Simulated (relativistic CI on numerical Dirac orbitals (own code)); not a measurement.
**Level scheme of Es LXVI**

Method of calculation: Dirac-Coulomb-Breit CI, orbitals from a KLI potential per configuration, a model potential for QED, unscaled Slater integrals (own radial code, finite nucleus).

Configurations in the expansion (outside the closed core [Ar] 3d10): 4s2 4p4, 4s2 4p3 4d, 4s 4p5, 4p6, 4s2 4p3 4f, 4s 4p4 4d, 4s 4p4 4f, 4s2 4p2 4d 4f, 4s 4p3 4d2, 4p5 4d, 4p5 4f, 4p4 4d2, 4p3 4d3, 4p3 4d2 4f. Double excitations out of closed p, d and f shells are left out; levels of such configurations are missing from the list, as are those of other unlisted configurations, and high levels can miss mixing partners.

The lowest level is 4s2 4p4 3P_2, with 68 % of that term; Hund's rules for 4s2 4p4 give 3P with J = 2, in agreement.

| No. | Configuration | Term | J | E (10³ cm⁻¹) | % | Lifetime (s) | jj configuration (%) |
| --- | --- | --- | --- | --- | --- | --- | --- |
| 1 | 4s2 4p4 | 3P | 2 | 0.0 | 68 |  | 4p3/2^2 (100) |
| 2 | 4s2 4p4 | 1S | 0 | 122.3 | 65 | 5.48e-02 | 4p3/2^2 (100) |
| 3 | 4p3(2P°) 4d | 3D° | 2 | 1972.4 | 32 | 2.59e-11 | 4p3/2 4d3/2 (99) |
| 4 | 4p3(2P°) 4d | 3P° | 0 | 2008.7 | 64 | 1.04e+00 | 4p3/2 4d3/2 (100) |
| 5 | 4p3(2P°) 4d | 3D° | 1 | 2022.5 | 35 | 1.05e-11 | 4p3/2 4d3/2 (99) |
| 6 | 4p3(2P°) 4d | 3F° | 3 | 2025.0 | 27 | 9.86e-11 | 4p3/2 4d3/2 (99) |
| 7 | 4p3(2P°) 4d | 3F° | 4 | 2725.4 | 51 | 2.54e-07 | 4p3/2 4d5/2 (100) |
| 8 | 4p3(2D°) 4d | 3D° | 2 | 2785.3 | 34 | 1.38e-12 | 4p3/2 4d5/2 (99) |
| 9 | 4p3(2P°) 4d | 3D° | 3 | 2913.9 | 45 | 4.85e-13 | 4p3/2 4d5/2 (98) |
| 10 | 4p3(4S°) 4d | 3D° | 1 | 2961.3 | 33 | 7.40e-13 | 4p3/2 4d5/2 (99) |
| 11 | 4s2 4p4 | 3P | 1 | 3691.4 | 100 | 8.73e-10 | 4p1/2 4p3/2^3 (100) |
| 12 | 4s2 4p4 | 1D | 2 | 3742.7 | 67 | 1.27e-09 | 4p1/2 4p3/2^3 (99) |
| 13 | 4p3(2P°) 4f | 3F | 3 | 5020.5 | 33 | 1.09e-12 | 4p3/2 4f5/2 (99) |
| 14 | 4p3(2P°) 4f | 3F | 2 | 5069.1 | 41 | 1.07e-12 | 4p3/2 4f5/2 (99) |
| 15 | 4p3(2P°) 4f | 3G | 4 | 5090.7 | 29 | 9.51e-13 | 4p3/2 4f5/2 (95) |
| 16 | 4p3(2P°) 4f | 3D | 1 | 5099.0 | 59 | 1.03e-12 | 4p3/2 4f5/2 (99) |
| 17 | 4s 4p5 | 3P° | 2 | 5102.6 | 93 | 2.72e-13 | 4s 4p3/2^3 (93) |
| 18 | 4s 4p5 | 1P° | 1 | 5260.6 | 53 | 1.49e-13 | 4s 4p3/2^3 (85) |
| 19 | 4p3(2P°) 4f | 3G | 5 | 5300.9 | 52 | 1.48e-12 | 4p3/2 4f7/2 (100) |
| 20 | 4p3(4S°) 4f | 3F | 3 | 5301.2 | 33 | 1.77e-12 | 4p3/2 4f7/2 (99) |
| 21 | 4p3(2P°) 4f | 3F | 4 | 5330.4 | 48 | 1.76e-12 | 4p3/2 4f7/2 (95) |
| 22 | 4p3(2P°) 4f | 1D | 2 | 5403.7 | 29 | 1.77e-12 | 4p3/2 4f7/2 (100) |
| 23 | 4p3(2D°) 4d | 3F° | 2 | 5600.9 | 44 | 4.03e-11 | 4p1/2 4p3/2^2 4d3/2 (99) |
| 24 | 4p3(2D°) 4d | 3D° | 1 | 5603.4 | 43 | 1.47e-12 | 4p1/2 4p3/2^2 4d3/2 (97) |
| 25 | 4p3(4S°) 4d | 5D° | 0 | 5611.9 | 55 | 1.26e-11 | 4p1/2 4p3/2^2 4d3/2 (99) |
| 26 | 4p3(2D°) 4d | 3G° | 3 | 5650.1 | 35 | 5.75e-12 | 4p1/2 4p3/2^2 4d3/2 (98) |
| 27 | 4p3(2D°) 4d | 3G° | 4 | 5693.8 | 50 | 2.77e-09 | 4p1/2 4p3/2^2 4d3/2 (99) |
| 28 | 4p3(2P°) 4d | 3F° | 2 | 5777.0 | 69 | 1.48e-12 | 4p1/2 4p3/2^2 4d3/2 (98) |
| 29 | 4p3(2D°) 4d | 3D° | 3 | 5877.3 | 37 | 7.44e-14 | 4p1/2 4p3/2^2 4d3/2 (98) |
| 30 | 4p3(2D°) 4d | 3D° | 2 | 5901.8 | 33 | 6.03e-14 | 4p1/2 4p3/2^2 4d3/2 (94) |
| 31 | 4p3(2D°) 4d | 3P° | 1 | 5926.5 | 38 | 5.04e-14 | 4p1/2 4p3/2^2 4d3/2 (91) |
| 32 | 4p3(2P°) 4d | 3D° | 1 | 6017.2 | 46 | 5.95e-14 | 4p1/2 4p3/2^2 4d3/2 (95) |
| 33 | 4p3(2D°) 4d | 3D° | 3 | 6332.3 | 54 | 4.30e-11 | 4p1/2 4p3/2^2 4d5/2 (99) |
| 34 | 4p3(4S°) 4d | 5D° | 4 | 6335.6 | 53 | 1.15e-09 | 4p1/2 4p3/2^2 4d5/2 (99) |
| 35 | 4p3(2D°) 4d | 3F° | 4 | 6405.6 | 70 | 2.06e-09 | 4p1/2 4p3/2^2 4d5/2 (99) |
| 36 | 4p3(2D°) 4d | 3G° | 5 | 6426.7 | 99 | 1.63e-09 | 4p1/2 4p3/2^2 4d5/2 (99) |
| 37 | 4p3(4S°) 4d | 3D° | 1 | 6440.1 | 46 | 1.78e-12 | 4p1/2 4p3/2^2 4d5/2 (98) |
| 38 | 4p3(2D°) 4d | 1S° | 0 | 6446.1 | 55 | 2.01e-12 | 4p1/2 4p3/2^2 4d5/2 (98) |
| 39 | 4p3(2P°) 4d | 3D° | 2 | 6527.3 | 42 | 2.33e-11 | 4p1/2 4p3/2^2 4d5/2 (99) |
| 40 | 4p3(2P°) 4d | 1F° | 3 | 6568.9 | 37 | 2.50e-10 | 4p1/2 4p3/2^2 4d5/2 (99) |
| 41 | 4p3(4S°) 4d | 3D° | 2 | 6627.5 | 44 | 4.83e-13 | 4p1/2 4p3/2^2 4d5/2 (98) |
| 42 | 4p3(2D°) 4d | 3S° | 1 | 6634.0 | 40 | 4.05e-13 | 4p1/2 4p3/2^2 4d5/2 (97) |
| 43 | 4p3(2D°) 4d | 1F° | 3 | 6689.6 | 45 | 3.77e-13 | 4p1/2 4p3/2^2 4d5/2 (97) |
| 44 | 4p3(2D°) 4d | 3P° | 2 | 6698.4 | 47 | 2.99e-13 | 4p1/2 4p3/2^2 4d5/2 (96) |
| 45 | 4p2(1S) 4d<2D> 4f | 3H° | 4 | 6975.8 | 41 |  | 4p1/2^2 4d3/2 4f5/2 (100) |
| 46 | 4p2(1S) 4d<2D> 4f | 3F° | 2 | 7024.7 | 38 |  | 4p1/2^2 4d3/2 4f5/2 (99) |
| 47 | 4s 4p4(3P)<4P> 4d | 5D | 2 | 7035.7 | 34 | 4.69e-13 | 4s 4p3/2^2 4d3/2 (99) |
| 48 | 4s 4p4(3P)<4P> 4d | 5P | 1 | 7056.3 | 44 | 4.17e-13 | 4s 4p3/2^2 4d3/2 (99) |
| 49 | 4s 4p4(3P)<4P> 4d | 5D | 3 | 7080.3 | 32 | 4.48e-13 | 4s 4p3/2^2 4d3/2 (97) |
| 50 | 4p2(1S) 4d<2D> 4f | 3G° | 3 | 7110.3 | 39 |  | 4p1/2^2 4d3/2 4f5/2 (98) |
| 51 | 4s 4p4(3P)<4P> 4d | 3F | 4 | 7123.0 | 39 | 4.31e-13 | 4s 4p3/2^2 4d3/2 (98) |
| 52 | 4p2(1S) 4d<2D> 4f | 3D° | 1 | 7184.8 | 36 |  | 4p1/2^2 4d3/2 4f5/2 (99) |
| 53 | 4s 4p4(1S)<2S> 4d | 3D | 1 | 7258.0 | 73 | 1.23e-13 | 4s 4p3/2^2 4d3/2 (98) |
| 54 | 4p2(1S) 4d<2D> 4f | 3G° | 4 | 7286.8 | 22 |  | 4p1/2^2 4d3/2 4f7/2 (98) |
| 55 | 4p2(1S) 4d<2D> 4f | 3F° | 3 | 7327.4 | 25 |  | 4p1/2^2 4d3/2 4f7/2 (97) |
| 56 | 4s 4p4(1S)<2S> 4d | 3D | 2 | 7328.9 | 47 | 1.31e-13 | 4s 4p3/2^2 4d3/2 (98) |
| 57 | 4s 4p4(3P)<2P> 4d | 3P | 0 | 7330.9 | 76 | 8.21e-14 | 4s 4p3/2^2 4d3/2 (94) |
| 58 | 4p2(1S) 4d<2D> 4f | 3H° | 5 | 7339.8 | 28 |  | 4p1/2^2 4d3/2 4f7/2 (95) |
| 59 | 4s 4p4(3P)<2P> 4d | 3F | 3 | 7346.2 | 30 | 7.19e-14 | 4s 4p3/2^2 4d3/2 (98) |
| 60 | 4s 4p4(1D)<2D> 4d | 3F | 2 | 7355.3 | 32 | 7.82e-14 | 4s 4p3/2^2 4d3/2 (98) |
| 61 | 4s 4p4(1S)<2S> 4d | 3D | 1 | 7357.9 | 39 | 8.19e-14 | 4s 4p3/2^2 4d3/2 (99) |
| 62 | 4p2(1S) 4d<2D> 4f | 3P° | 2 | 7376.0 | 24 |  | 4p1/2^2 4d3/2 4f7/2 (99) |
| 63 | 4s2 4p4 | 3P | 0 | 7480.6 | 64 | 3.12e-11 | 4p3/2^4 (98) |
| 64 | 4s 4p4(3P)<4P> 4d | 5F | 5 | 7754.8 | 68 | 4.48e-13 | 4s 4p3/2^2 4d5/2 (99) |
| 65 | 4s 4p4(1D)<2D> 4d | 3F | 4 | 7768.4 | 48 | 4.53e-13 | 4s 4p3/2^2 4d5/2 (98) |
| 66 | 4p2(1S) 4d<2D> 4f | 3G° | 4 | 7873.5 | 26 |  | 4p1/2^2 4d5/2 4f5/2 (97) |
| 67 | 4p2(1S) 4d<2D> 4f | 3F° | 3 | 7896.6 | 22 |  | 4p1/2^2 4d5/2 4f5/2 (97) |
| 68 | 4p2(3P) 4d<2F> 4f | 3F° | 2 | 7907.5 | 23 |  | 4p1/2^2 4d5/2 4f5/2 (96) |
| 69 | 4s 4p4(3P)<4P> 4d | 3P | 0 | 7930.9 | 70 | 3.54e-13 | 4s 4p3/2^2 4d5/2 (94) |
| 70 | 4s 4p4(3P)<4P> 4d | 3P | 1 | 7947.1 | 45 | 1.76e-13 | 4s 4p3/2^2 4d5/2 (98) |

Energies count from the lowest computed level; ° marks odd parity; lifetimes are radiative, by E1, M1, E2, M2, E3 decay to levels of this space only; some are left blank where a channel outside the calculation adds to the decay or the decay crosses a small, uncertain gap. Percentages are summed over parent terms; the parents shown are those of the largest component, closed shells are left out there, and <> holds an intermediate term. Filled j subshells are mostly left out of the jj labels.

The mean weight of the leading LS term, summed over parents, in these 70 levels is 46 %, and that of the leading jj configuration (from the same eigenvectors) 98 %, so jj coupling describes them better and the LS labels are nominal.

At this charge energies of transitions that change n are usually good to better than 1 %, and those within a shell (Δn = 0) to a few per cent.

LS names give the leading component of a level, which can be under half, so a name can repeat, a term be missing and a line seem to break the LS rules.

Timing: the run behind this took 2.5 s (wall time) on one thread of Arm Neoverse V2. The host was shared, so the time is rough.
